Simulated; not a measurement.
Level of theory: CAM-B3LYP-D3(BJ)/def2-SVP // PBE-D3(BJ)/def2-SVP. Isolated molecules, 0 K electronic values unless said otherwise. One relaxed conformer stands for a flexible species; it need not be the lowest.  In the def2 sets, heavy atoms carry core potentials.

Reference species: football cage [(HSn)11(isopropylSn)O14(OH)6]2+, six-coordinate site (charge +2, multiplicity 1).

```
Item               Value
-------------  ---------
HOMO           -13.64 eV
HOMO–LUMO gap    7.25 eV
LUMO            -6.40 eV
```

Changed species: football cage [(HSn)11(methylSn)O14(OH)6]2+, six-coordinate site (Y = methyl; the reference has Y = isopropyl).

Q: Give the shifts of the HOMO, HOMO–LUMO gap and LUMO.

A: the HOMO drops by 0.81 eV, to -14.45 eV; the HOMO–LUMO gap goes up by 0.77 eV, to 8.02 eV; the LUMO decreases by 0.04 eV, to -6.44 eV.
